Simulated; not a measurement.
## Energy profile

The step: CH₄Mg ([CH3][MgH]) + SiH₄O ([OH][SiH3]) → CH₆MgOSi ([CH3][Mg][O][SiH3]) + H₂; bonds formed: H2–H4; dative contacts that become bonds: Mg1–O5; bonds broken: Mg1–H2, H4–O5 (atoms numbered as in the saddle structure below).

```xyz
12
angstrom
Mg 0.5993 -0.9828 0.0119
H 0.7397 -1.0287 -1.8457
C 1.0105 -1.8247 1.8636
H 0.1322 -0.0515 -1.5872
O -0.3190 0.6030 -0.7898
Si -1.1671 1.9987 -1.0360
H 2.0073 -1.5483 2.2232
H 0.2942 -1.4969 2.6245
H 0.9741 -2.9188 1.8356
H -1.7324 2.4234 0.2692
H -2.2655 1.7633 -2.0081
H -0.2735 3.0631 -1.5611
```

Electronic energies by CCSD(T) at an estimated basis limit (MP2 extrapolated from triple and quadruple zeta, plus CCSD(T) − MP2 in triple zeta), on PBE0-D4/def2-TZVP structures; CH8MgOSi, closed shell; no counterpoise correction. Computed with an electronic-structure code (basis: def2-TZVPP and def2-QZVPP); correlated methods freeze the cores. The outer core shell of Li, Na, Mg and K is correlated. The def2 sets are not built for correlating such inner shells, so the correlated values are less sure here. Extrapolation: Hartree–Fock as exp(−7.88 √X), correlation as X^−2.97.

(1) Give the profile in eV, counted from the separated reactants. (An estimate is asked for; the value comes from the calculation.)

T1 diagnostic: at most 0.011.

## Answers

(1) The calculation gives:
```tsv
point	eV
separated: CH4Mg (linked as [CH3][MgH]; Mg1, H2, C3, H7, H8, H9; singlet) + SiH4O (linked as [OH][SiH3]; H4, O5, Si6, H10, H11, H12; singlet)	0.000
start structure	-0.718
saddle	-0.582
end structure	-1.681
separated: CH6MgOSi (linked as [CH3][Mg][O][SiH3]; Mg1, C3, O5, Si6, H7, H8, H9, H10, H11, H12; singlet) + H2 (H2, H4; singlet)	-1.587
```
The saddle lies below the separated reactants: the barrier is submerged.

For scale, one of the runs: CCSD(T)/def2-TZVPP, 248 basis functions, launched by `dft run in.yaml --threads 4 --pin off --events-out ev --progress --plain --max-ram 9574MiB`. Hardware: 4 CPU threads of an Arm Neoverse V1, shared host. Wall time 2.7 min; peak host memory 5.4 GiB.
